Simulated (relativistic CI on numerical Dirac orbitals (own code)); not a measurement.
Method of calculation: Dirac-Coulomb-Breit CI, orbitals from a KLI potential per configuration, a model potential for QED, unscaled Slater integrals (own radial code, finite nucleus).

CI space (outside the closed core [Kr]): 4d10 4f14 5s2, 4d10 4f14 5s 5p, 4d10 4f14 5s 5d, 4d10 4f14 5s 5f, 4d10 4f14 5p 5d, 4d10 4f14 5s 5g, 4d10 4f13 5s2 5p, 4d10 4f13 5s2 5d, 4d10 4f14 5s 6s, 4d10 4f14 5p 5g, 4d10 4f14 5d 5f, 4d10 4f14 5s 6p, 4d10 4f13 5s2 5f, 4d10 4f14 5s 6d, 4d9 4f14 5s2 5p, 4d10 4f13 5s2 6s, 4d10 4f14 5s 6f, 4d10 4f14 5p2, 4d10 4f13 5p3, 4d10 4f13 5p2 5d, 4d10 4f14 5d2, 4d10 4f13 5p 5d2, 4d10 4f13 5d3, 4d10 4f14 5f2, 4d10 4f13 5p 5f2, 4d10 4f13 5d 5f2, 4d10 4f14 5p 5f, 4d10 4f13 5p2 5f, 4d10 4f13 5p 5d 5f, 4d10 4f14 5g2, 4d10 4f13 5p 5g2, 4d10 4f13 5d 5g2, 4d10 4f14 5d 5g, 4d10 4f13 5p 5d 5g, 4d10 4f13 5d2 5g. Double excitations out of closed p, d and f shells are left out; levels of such configurations are missing from the list, as are those of other unlisted configurations, and high levels can miss mixing partners. These lack a partner that the ground configuration has and come out too high: 4d9 4f14 5s2 5p, 4d10 4f13 5s2 6s, 4d10 4f13 5s2 5f.

At this charge energies of transitions that change n are usually good to better than 1 %, and those within a shell (Δn = 0) to a few per cent.

Outline of the computed level scheme of No XLI. Lowest level of each configuration: 4d10 4f14 5s2 1S_0 at 0.000 eV; 4d10 4f14 5s 5p 3P°_0 at 80.296 eV; 4d10 4f14 5p2 3P_0 at 181.024 eV; 4d10 4f13 5s2 5p 3D_3 at 352.090 eV; 4d10 4f14 5s 5d 3D_1 at 369.655 eV; 4d10 4f14 5p 5d 3F°_2 at 455.301 eV; 4d10 4f14 5s 5f 3F°_3 at 566.336 eV; 4d10 4f13 5s2 5d 3P°_2 at 639.711 eV.

Some strong electric-dipole decays among the lowest 45 levels: 4d10 4f14 5p 5d 3D°_1 → 4d10 4f14 5p2 3P_0 (2.9e+12 s⁻¹); 4d10 4f14 5p2 1S_0 → 4d10 4f14 5s 5p 1P°_1 (2.3e+12 s⁻¹); 4d10 4f13 5s2 5d 3H°_5 → 4d10 4f13 5s2 5p 3G_4 (2.3e+12 s⁻¹); 4d10 4f14 5s 5d 3D_2 → 4d10 4f14 5s 5p 3P°_1 (2.2e+12 s⁻¹); 4d10 4f13 5s2 5d 3P°_2 → 4d10 4f13 5s2 5p 3D_3 (2.0e+12 s⁻¹); 4d10 4f14 5s 5p 1P°_1 → 4d10 4f14 5s2 1S_0 (1.8e+12 s⁻¹); 4d10 4f13 5s2 5d 3F°_3 → 4d10 4f13 5s2 5p 3D_3 (1.7e+12 s⁻¹); 4d10 4f14 5p 5d 3F°_3 → 4d10 4f14 5s 5d 3D_2 (1.7e+12 s⁻¹).

LS names give the leading component of a level, which can be under half, so a name can repeat, a term be missing and a line seem to break the LS rules.

Cost: the calculation behind this took 15 s of wall time on one thread of Arm Neoverse V2. The host was shared with other jobs, which can slow a run.
